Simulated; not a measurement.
The numbers below are computed, except where a source is named.
Sn XXXIV, 17 electrons, occupied as [Ne] 3s2 3p5. Code: a radial shooting solver on a logarithmic mesh with Libxc functionals. Model: Dirac Kohn-Sham, PBE, spin-unpolarised, spherical densities, point nucleus; open shells are shared between the two j in proportion to 2j + 1.

Unscreened Slater integrals over Kohn-Sham orbitals (cm^-1). Large and small components are both included.

integral           value
F0(3p3/2,3p3/2)   655190
F2(3p3/2,3p3/2)   329210
F0(3p3/2,3p1/2)   664160
G2(3p3/2,3p1/2)   331090
F0(3p3/2,3s1/2)   647650
G1(3p3/2,3s1/2)   420020
F0(3p3/2,2p3/2)   867640
F2(3p3/2,2p3/2)   220480
G0(3p3/2,2p3/2)    87701
G2(3p3/2,2p3/2)    96249
F0(3p1/2,3p1/2)   673670
F0(3p1/2,3s1/2)   656080
G1(3p1/2,3s1/2)   418410
F0(3p1/2,2p3/2)   888320
G2(3p1/2,2p3/2)    95337
F0(3s1/2,3s1/2)   641860
F0(3s1/2,2p3/2)   841030
G1(3s1/2,2p3/2)    85031
F0(2p3/2,2p3/2)  1820500
F2(2p3/2,2p3/2)   867550

Run time: the run behind this took 0.06 s of wall time on one thread (processor not recorded).
